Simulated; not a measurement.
Correlation energies from several functionals, in hartree. Species: Kr3+ [Ar] 3d10 4s2 4p3; Hg [Hg]; Fr [Rn] 7s1; Og [Rn] 5f14 6d10 7s2 7p6. All-electron calculation, non-relativistic Kohn-Sham, r2SCAN, spin-polarised, spherical densities, point nucleus; meta-GGA in the generalised Kohn-Sham scheme. Program: a radial shooting solver on a logarithmic mesh with Libxc functionals. Every spin shell is full or empty, so the densities are truly spherical. Functionals are evaluated on that one density, not self-consistently.

| functional | Kr3+ | Hg | Fr | Og |
|---|---|---|---|---|
| PW92 | -3.0860 | -8.3229 | -9.0772 | -12.885 |
| PZ | -3.0800 | -8.3297 | -9.0878 | -12.907 |
| Chachiyo | -3.0404 | -8.2312 | -8.9806 | -12.760 |
| PBE | -1.6302 | -4.9051 | -5.3699 | -7.8600 |
| PBEsol | -1.8664 | -5.4895 | -6.0043 | -8.7236 |
| P86 | -1.8565 | -5.5126 | -6.0379 | -8.7862 |
| PW91 | -1.7758 | -5.2599 | -5.7571 | -8.3917 |
| AM05 | -2.8546 | -7.8417 | -8.5635 | -12.235 |
| OP (B88) | -1.5619 | -4.2559 | -4.6123 | -6.4969 |
| TPSS | -1.6336 | -4.9037 | -5.3660 | -7.8543 |
| r2SCAN | -1.6459 | -4.9575 | -5.4138 | -7.9053 |
| Tao-Mo | -1.5592 | -4.7954 | -5.2502 | -7.7231 |

Run times: 4 timed runs behind this took 0.24 to 0.52 s of wall time each, on one thread (processor not recorded).
